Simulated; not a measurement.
Reactions of CH₅AlSe (`C[Se][AlH2]`).

Isolated molecules relaxed with PBE0-D4/def2-TZVP; ΔE leaves out vibrations. CBS: MP2 limit from def2 TZ/QZ plus the TZ coupled-cluster correction, frozen cores. This one scheme is used for every species. Double bonds are as drawn, so ΔE can hold a change between cis and trans. DFT in def2-TZVPP. B3LYP here is the variant with VWN-RPA as its local correlation; programs differ in this. For Br, Ge, Se outer-core shells are correlated without core-valence functions, which leaves a few kJ/mol of doubt a bond. Scalar relativity is left out up to krypton. Each species was taken in one conformer, which may not be the lowest. Close contacts that the SMILES don't draw, and that count in the energies: Al···F 2.01 Å in `CB(F)[NH][AlH2]`; Al···F 2.01 Å in `FC[Se][AlH2]`.

| reaction | B3LYP-D4 (kcal/mol) | CCSD/CBS(def2) (kcal/mol) | MP2/CBS(def2) (kcal/mol) | CCSD(T)/CBS(def2) (kcal/mol) |
| --- | --- | --- | --- | --- |
| `C[Se][AlH2]` + `[CH3][AlH2]` → `[CH3][AlH][Se]C` + `[AlH3]` | -0.1 | 0.0 | -0.2 | 0.0 |
| `C[Se][AlH2]` + `[AlH2][SH]` → `[AlH2][S][AlH2]` + `C[SeH]` | 0.2 | -0.1 | -0.2 | 0.0 |
| `C[Se][AlH2]` + `CB(N)F` → `CB(F)[NH][AlH2]` + `C[SeH]` | 8.2 | 7.3 | 7.5 | 7.1 |
| `C[Se][AlH2]` + `OC/C=C/Cl` → `C[Se]CO` + `[AlH2]/[CH]=C/Cl` | 23.9 | 25.8 | 24.8 | 25.2 |
| `C[Se][AlH2]` + `F[SiH2]N[SiH2]Cl` → `CN([SiH2]F)[SiH2]Cl` + `[AlH2][SeH]` | 6.5 | 6.8 | 7.6 | 6.8 |
| `C[Se][AlH2]` + `[F][GeH3]` → `C[Se][GeH2][F]` + `[AlH3]` | 13.5 | 14.6 | 14.5 | 14.6 |
| `C[Se][AlH2]` + HBr → `[AlH2][Br]` + `C[SeH]` | -10.5 | -11.2 | -10.7 | -10.5 |
| `C[Se][AlH2]` + `CCCOCF` → `FC[Se][AlH2]` + `CCCOC` | 9.9 | 8.6 | 8.4 | 8.5 |
| `C[Se][AlH2]` + `N[Si]1(Cl)CO1` → `[AlH2][NH][Si]1(Cl)CO1` + `C[SeH]` | 3.6 | 4.2 | 4.7 | 4.2 |
| `C[Se][AlH2]` + `C#C[SiH2]CN` → `NC[SiH2][AlH2]` + `C#C[Se]C` | 45.7 | 48.0 | 49.6 | 47.6 |

Largest T1 diagnostic: 0.012, for `[AlH2][NH][Si]1(Cl)CO1`.

Wall times of runs on species here (2 to 15 atoms): PBE0-D4/def2-TZVPP single point (27 runs), 0.35 to 7 s each on 2 to 4 threads, plus one NVIDIA H100 GPU for 2 of the runs; PBE0-D4/def2-TZVP vibrational analysis (18 runs), 3.5 s to 3.6 min each on 2 to 4 threads. They ran on various AMD EPYC, Arm Neoverse and Intel Xeon processors (where recorded). Some hosts and some GPUs were shared with other jobs. The program was a development build.
